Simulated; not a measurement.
A set of 12 reactions (ligand exchange), with CCSD(T)/CBS values in kJ/mol:

```tsv
reaction	ΔE
`[NH2][W](=[O])([OH])=[S]` + H–F → `[NH2][W](=[O])([F])=[S]` + H₂O	-26.0
`O[SiH]([SiH3])N[SiH3]` + PH₃ → `O[SiH]([SiH3])P` + `N[SiH3]`	50.2
`FC[S][AlH2]` + `OB1CC1` → `[AlH2][O]B1CC1` + `FCS`	-21.2
`CB(S)CCl` + NH₃ → `CB(N)CCl` + H₂S	-35.3
`[BH2][Al]1[SiH2][S]1` + `N[SiH]1CN1` → `BN[SiH]1CN1` + `[AlH]1[SiH2][S]1`	-152.5
`B[SiH2][SiH](C)F` + H₂S → `C[SiH](F)[SiH2]S` + BH₃	-61.5
`CS[SiH2]BCl` + HCl → `ClBCl` + `CS[SiH3]`	-105.3
`[CH3][AlH][SiH2]S` + H₂S → `S[SiH2]S` + `[CH3][AlH2]`	-52.1
`N#C[SiH2]Cl` + `CCN` → `CCN[SiH2]Cl` + `C#N`	-37.6
`[SiH3][C@H]1[O][Ge@@H]1[Cl]` + `BNC` → `BN(C)[SiH3]` + `[Cl][GeH]1[CH2][O]1`	-34.6
`N[Si](O)(F)F` + CH₃NH₂ → `CN[Si](N)(F)F` + H₂O	34.4
`[SiH3][NH][GeH3]` + `[CH3][Al]([OH])[F]` → `[CH3][Al]([F])[O][GeH3]` + `N[SiH3]`	-24.2
```

Program: an electronic-structure code. Geometries: PBE0-D4/def2-TZVP. ΔE: electronic, gas phase. CCSD(T)/CBS adds triple-zeta CCSD(T) − MP2 to the extrapolated MP2 energy (def2 sets, frozen cores). This one scheme is used for every species. DFT in def2-TZVPP. B3LYP here is the variant with VWN-RPA as its local correlation; programs differ in this. def2 core potentials past Kr. For Ge, W outer-core shells are correlated without core-valence functions, which leaves a few kJ/mol of doubt a bond. Scalar relativity is left out up to krypton. Each species was taken in one conformer, which may not be the lowest. Close contacts that the SMILES don't draw, and that count in the energies: Al···F 2.00 Å in `FC[S][AlH2]`.

(1) Give the mean, mean absolute and largest difference (level minus CCSD(T)/CBS, kJ/mol) for: PBE-D4, PBE0-D4, B3LYP-D4, ωB97M-V, r2SCAN, PBE0, B3LYP, CCSD/def2-TZVPP, CCSD(T)/def2-TZVPP, MP2/def2-QZVPP, SCS-MP2/def2-QZVPP, HF/CBS(def2), MP2/CBS(def2), CCSD/CBS(def2). (An estimate is asked.)

The largest T1 diagnostic in the set is 0.022, for `[NH2][W](=[O])([OH])=[S]` (customary mark 0.02).

CCSD(T)/CBS is a level of theory with its own doubt, and the functionals carry their triple-zeta basis error, so these figures describe this set and don't rank the functionals.

## Answers

(1) The calculation gave: 
```
             level  mean  mean absolute  largest
            PBE-D4   2.7            6.2     13.3
           PBE0-D4   1.4            3.5     -9.2
          B3LYP-D4  -2.3            2.8    -12.1
           ωB97M-V  -2.2            3.3     -6.3
            r2SCAN  -0.2            4.4     -8.4
              PBE0   1.2            5.0    -12.7
             B3LYP  -2.6            6.8    -15.9
   CCSD/def2-TZVPP  -0.5            3.2     -7.3
CCSD(T)/def2-TZVPP   0.3            2.1      3.4
    MP2/def2-QZVPP  -2.6            4.0     -9.8
SCS-MP2/def2-QZVPP  -3.2            4.6     -9.0
      HF/CBS(def2)  -7.1           11.4    -25.3
     MP2/CBS(def2)  -2.6            4.4    -11.1
    CCSD/CBS(def2)  -0.8            1.4     -4.8
```

Wall times of runs on species here (2 to 14 atoms): PBE-D4/def2-TZVPP single point (44 runs), 0.2 to 7 s each on 2 to 4 threads, plus one NVIDIA H100 GPU for one of the runs; B3LYP-D4/def2-TZVPP single point (44 runs), 0.25 to 16 s each on 2 to 4 threads, plus one NVIDIA H100 GPU for one of the runs; CCSD(T)/def2-QZVPP single point (12 runs), 0.75 s to 6.2 min each on 2 to 4 threads, plus one NVIDIA H100 GPU for 2 of the runs; wB97M-V/def2-TZVPP single point (44 runs), 0.55 to 30 s each on 2 to 4 threads, plus one NVIDIA H100 GPU for one of the runs; MP2/def2-QZVPP single point (32 runs), 4.6 to 60 s each on 2 to 4 threads, plus one NVIDIA H100 GPU for one of the runs; PBE0-D4/def2-TZVP vibrational analysis (32 runs), 0.8 s to 3.8 min each on 2 to 4 threads. They ran on various AMD EPYC, Arm Neoverse and Intel Xeon processors (where recorded). Some hosts and some GPUs were shared, so the times are rough. The program was a development build.
